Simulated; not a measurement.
The numbers below are computed, except where a source is named.
The lawrencium ion Lr6+, 97 electrons, occupied as [Rn] 5f11.

Code: a radial shooting solver on a logarithmic mesh with Libxc functionals. Model: scalar-relativistic Kohn-Sham, exchange-only LDA, spin-polarised, spherical densities, point nucleus; open shells are filled with parallel spins first (spin-orbit coupling, left out, can overturn this in heavy ions).

Energy parts (eV):
| part | energy |
|---|---|
| total | -1020743.24 |
| kinetic | 1278882.86 |
| electron-nucleus | -2649308.94 |
| Hartree | 364667.69 |
| exchange | -14984.85 |

Orbitals (lengths in bohr, moments of r in powers of bohr; r(max) is where P^2 peaks):
orbital,occ.,eigenvalue (eV),r(max),<1/r>,<r^4>,<r>
1s up,1,-154321.7,0.006458,154.7,1.034e-07,0.01138
1s down,1,-154321.7,0.006458,154.7,1.034e-07,0.01138
2s up,1,-30263.82,0.04004,36.44,0.00001332,0.04779
2s down,1,-30263.78,0.04004,36.44,0.00001332,0.04779
2p up,3,-23906.87,0.03567,27.98,0.00001405,0.04635
2p down,3,-23906.84,0.03567,27.98,0.00001405,0.04635
3s up,1,-7968.050,0.1145,13.21,0.0004703,0.1239
3s down,1,-7967.486,0.1145,13.21,0.0004703,0.1239
3p up,3,-6250.215,0.1206,10.89,0.0006267,0.1312
3p down,3,-6249.613,0.1206,10.89,0.0006267,0.1312
3d up,5,-5033.393,0.09921,9.950,0.0004934,0.1202
3d down,5,-5032.897,0.09921,9.950,0.0004934,0.1202
4s up,1,-2219.856,0.2539,5.787,0.009016,0.2655
4s down,1,-2219.434,0.2539,5.787,0.009015,0.2655
4p up,3,-1662.576,0.2779,4.886,0.01354,0.2919
4p down,3,-1662.181,0.2779,4.886,0.01353,0.2919
4d up,5,-1199.188,0.2803,4.400,0.01654,0.3014
4d down,5,-1198.750,0.2803,4.400,0.01652,0.3014
4f up,7,-739.5500,0.2382,4.060,0.01621,0.2897
4f down,7,-738.9495,0.2383,4.060,0.01617,0.2897
5s up,1,-586.2704,0.5129,2.702,0.1408,0.5335
5s down,1,-584.5363,0.5126,2.706,0.1404,0.5330
5p up,3,-405.1213,0.5783,2.269,0.2443,0.6085
5p down,3,-403.0148,0.5778,2.272,0.2436,0.6080
5d up,5,-242.9839,0.6414,1.920,0.4469,0.6960
5d down,5,-240.6774,0.6408,1.922,0.4470,0.6957
5f up,7,-93.2588,0.7483,1.443,1.590,0.9023
5f down,4,-91.0436,0.7480,1.438,1.643,0.9069
6s up,1,-149.2725,1.048,1.194,2.763,1.124
6s down,1,-147.4442,1.050,1.189,2.810,1.128
6p up,3,-102.6248,1.256,0.9513,6.162,1.368
6p down,3,-101.3299,1.261,0.9442,6.319,1.376

The highest occupied level is 5f down at -91.044 eV. Spin moment in Bohr magnetons: 3. Summed over all electrons, <r^2> = 38.06 bohr^2, which gives a Langevin (diamagnetic) susceptibility term of -30.1 x 10^-6 cm^3/mol. The density falls to 0.001 e/bohr^3 at r = 2.86 bohr. For comparison, the ionisation energy in NIST's Atomic Spectra Database is 96 eV (theoretical). In exact Kohn-Sham theory the highest level is minus the ionisation energy, but local and semilocal functionals leave it too shallow, through self-interaction and a potential that decays too fast; potentials with the right tail come closer.

The calculation behind this took 0.39 s on one thread (processor not recorded).
